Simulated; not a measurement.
Correlation energies from several functionals, in hartree. Species: Ti4+ [Ar]; Hg2+ [Xe] 4f14 5d10; Tl+ [Hg]. Method: non-relativistic Kohn-Sham, LDA (Slater exchange, Perdew-Wang correlation), spin-polarised, spherical densities, point nucleus; computed with a radial shooting solver on a logarithmic mesh with Libxc functionals. Every spin shell is full or empty, so the densities are truly spherical. Functionals are evaluated on that one density, not self-consistently.

functional      Ti4+     Hg2+      Tl+
PW92         -1.5852  -8.2424  -8.3941
VWN5         -1.5928  -8.2761  -8.4282
PZ           -1.5823  -8.2488  -8.4013
Wigner      -0.95739  -4.2435  -4.3377
Chachiyo     -1.5597  -8.1529  -8.3028
PBE         -0.76456  -4.8559  -4.9428
PBEsol      -0.88752  -5.4303  -5.5318
LYP         -0.81483  -4.2864  -4.3729
PW91        -0.84268  -5.2086  -5.3020
OP (B88)    -0.79819  -4.2139  -4.2874
TPSS        -0.76900  -4.8534  -4.9411
revTPSS     -0.78379  -4.8920  -4.9828
SCAN        -0.74938  -4.8775  -4.9808
r2SCAN      -0.75709  -4.8907  -4.9966
Tao-Mo      -0.71077  -4.7484  -4.8338

Timing: 3 timed runs behind this took 0.19 to 0.43 s of wall time each, on one thread (processor not recorded).
